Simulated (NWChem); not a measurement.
Molecule: AlPH6O; SMILES of its parts P.[OH][AlH2]

```xyz
9

Al    -0.6208     0.9535    -0.0973
H     -1.3192     0.9132     1.3436
H     -1.4750     0.8449    -1.4400
O      0.9138     1.7269    -0.2657
H      1.3871     2.1050     0.4767
P      0.0555    -1.5617    -0.1722
H      0.8748    -2.1652     0.8174
H      0.7532    -2.0192    -1.3190
H     -0.9941    -2.5160    -0.1760
```
Atoms are numbered in this order, from 1.

Coordinates come from a PBE0/def2-SVP optimisation.

 Unshifted, non-relativistic core excitations; the lowest 4 roots alone, so stronger bands may lie above.

Q: List the first Al K-edge excitations from B3LYP/6-311G** (spherical d), restricted-window TDA (NWChem).

A: 
| state | energy (eV) | dipole oscillator strength | leading excitation (squared amplitude) |
|---|---|---|---|
| S1 | 1521.6 | 0.0013 | 1s of atom 1 or its equivalents → LUMO (0.95) |
| S2 | 1522.1 | 0.0011 | 1s of atom 1 or its equivalents → LUMO+1 (0.48) |
| S3 | 1522.1 | 0.0009 | 1s of atom 1 or its equivalents → LUMO+1 (0.51) |
| S4 | 1523.0 | 0.0002 | 1s of atom 1 or its equivalents → LUMO+3 (0.95) |
